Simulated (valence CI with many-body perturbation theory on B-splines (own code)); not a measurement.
# Hyperfine factors and g values of Db91+

Computed by valence CI with perturbative core correlation (CI+MBPT): four valence electrons over a frozen Dirac-Fock core [Ne], radial functions for each j: 11 s, 11 p, 10 d, 8 f, 5 g, 2 h, with the one-electron correlation potential Σ1, the two-electron term Σ2, the three-electron term Σ3, Breit, model QED; selected CI, second order for the rest, scaled by the run's own slope (own B-spline code, finite nucleus).

The last digits are not significant, and no measured levels were compared; by estimate large intervals hold to a few tenths of a per cent, small ones and those within an open d or f shell to about a per cent. Among the levels kept, up to 690 cm⁻¹ of a level comes from second order outside the variational space, and about a tenth of that is noise between levels of different J, which matters for small intervals.

A/g_I is the dipole constant over the nuclear g factor μ/I (μ in nuclear magnetons, uniformly magnetised nucleus), B/Q the quadrupole constant per barn. Both hold the static response of the core; the bare values leave it out. Large factors of s and p1/2 electrons are usually good to 5 to 10 %; those of open d and f shells near neutrality can be off by tens of per cent, and small factors of p3/2, d and f electrons come from cancelling terms and can be off by a factor of two or in sign, in half-filled shells by more. B is blank for J = 1/2, where it vanishes, and for nearly pure S terms. Energies count from the lowest level. Levels with J = 0 are left out.

Levels are named by their leading jj configuration (3d3/2^4 stands for four electrons in 3d with j = 3/2), which in mixed levels can hold well under half, so a name can repeat and another be missing. Letters in brackets count levels of one name in rising energy.

| Level | E (eV) | g | A/g_I (MHz) | A/g_I bare | B/Q (MHz/b) | B/Q bare |
| --- | --- | --- | --- | --- | --- | --- |
| (3s^2 3p1/2 3p3/2) J=1 | 2072.5 | 1.475 | -3250000 | -3200000 | 846000 | 837000 |
| (3s^2 3p1/2 3p3/2) J=2 | 2085.0 | 1.136 | 4740000 | 4680000 | 1650000 | 1630000 |
| (3s 3p1/2^2 3p3/2) J=2 | 2379.3 | 1.457 | 1.08e+07 | 1.06e+07 | 1600000 | 1590000 |
| (3s 3p1/2^2 3p3/2) J=1 | 2411.5 | 1.021 | -7680000 | -7540000 | 676000 | 671000 |
| (3s^2 3p1/2 3d3/2) J=2 | 2416.0 | 0.753 | 4680000 | 4630000 | 378000 | 384000 |
| (3s^2 3p1/2 3d3/2) J=1 | 2502.0 | 0.912 | -5550000 | -5440000 | 383000 | 383000 |
| (3s 3p1/2^2 3d3/2) J=1 | 2731.0 | 0.460 | -9960000 | -9760000 | 154000 | 157000 |
| (3s 3p1/2^2 3d3/2) J=2 | 2743.7 | 1.080 | 1.07e+07 | 1.06e+07 | 305000 | 311000 |
| (3s^2 3p1/2 3d5/2) J=2 | 2854.3 | 1.265 | -2530000 | -2490000 | 248000 | 249000 |
| (3s^2 3p1/2 3d5/2) J=3 | 2858.6 | 1.082 | 2910000 | 2880000 | 280000 | 282000 |
| (3s 3p1/2^2 3d5/2) J=3 | 3162.2 | 1.310 | 7100000 | 6990000 | 272000 | 274000 |
| (3s 3p1/2^2 3d5/2) J=2 | 3185.9 | 1.031 | -6790000 | -6660000 | 223000 | 225000 |
| (3s^2 3p3/2^2) J=2 | 4172.3 | 1.302 | 765000 | 758000 | 46600 | 46100 |
| (3s 3p1/2 3p3/2^2) J=2 [a] | 4432.0 | 1.493 | 5560000 | 5470000 | 123000 | 122000 |
| (3s 3p1/2 3p3/2^2) J=3 | 4463.4 | 1.290 | 9780000 | 9630000 | 91100 | 90500 |
| (3s 3p1/2 3p3/2^2) J=2 [b] | 4492.5 | 1.105 | 1860000 | 1840000 | -6240 | -5850 |
| (3s 3p1/2 3p3/2^2) J=1 [a] | 4498.2 | 1.216 | 4820000 | 4750000 | -1030000 | -1020000 |
| (3s 3p1/2 3p3/2^2) J=1 [b] | 4524.0 | 1.304 | 1.02e+07 | 1.00e+07 | 984000 | 975000 |
| (3s^2 3p3/2 3d3/2) J=3 | 4550.2 | 1.053 | 1030000 | 1030000 | 1900000 | 1890000 |
| (3s^2 3p3/2 3d3/2) J=1 | 4570.9 | 1.130 | 1240000 | 1230000 | -886000 | -880000 |
| (3s^2 3p3/2 3d3/2) J=2 | 4574.3 | 1.039 | -579000 | -553000 | -78800 | -78100 |
| (3s 3p1/2 3p3/2 3d3/2) J=2 [a] | 4759.1 | 1.068 | 2160000 | 2130000 | -108000 | -107000 |
| (3s 3p1/2 3p3/2 3d3/2) J=1 [a] | 4769.5 | 1.075 | 3290000 | 3250000 | -761000 | -757000 |
| (3s 3p1/2 3p3/2 3d3/2) J=3 [a] | 4778.7 | 1.092 | 6180000 | 6090000 | 730000 | 726000 |
| (3s 3p1/2 3p3/2 3d3/2) J=4 | 4806.2 | 1.112 | 7740000 | 7620000 | 1870000 | 1860000 |
| (3s 3p1/2 3p3/2 3d3/2) J=2 [b] | 4809.4 | 1.250 | 5930000 | 5840000 | -84800 | -86500 |
| (3s 3p1/2 3p3/2 3d3/2) J=2 [c] | 4824.6 | 0.898 | 5320000 | 5250000 | -579000 | -572000 |
| (3s 3p1/2 3p3/2 3d3/2) J=3 [b] | 4841.7 | 1.093 | 4750000 | 4680000 | 1220000 | 1220000 |
| (3s 3p1/2 3p3/2 3d3/2) J=1 [b] | 4850.4 | 1.290 | 1.55e+07 | 1.52e+07 | 540000 | 538000 |
| (3s 3p1/2 3p3/2 3d3/2) J=3 [c] | 4853.3 | 1.051 | 2720000 | 2690000 | 1550000 | 1540000 |
| (3s 3p1/2 3p3/2 3d3/2) J=1 [c] | 4855.3 | 1.078 | 1.47e+07 | 1.45e+07 | 385000 | 384000 |
| (3s 3p1/2 3p3/2 3d3/2) J=2 [d] | 4863.7 | 1.219 | 1330000 | 1320000 | 942000 | 931000 |
| (3s 3p1/2 3p3/2 3d3/2) J=2 [e] | 4894.9 | 0.980 | -770000 | -741000 | 103000 | 106000 |
| (3s 3p1/2 3p3/2 3d3/2) J=1 [d] | 4903.0 | 0.994 | -2540000 | -2480000 | -644000 | -641000 |

Cost: the run behind this needed 2.1 min (wall time) on one thread of Arm Neoverse V1. The host was shared, so the time is rough.
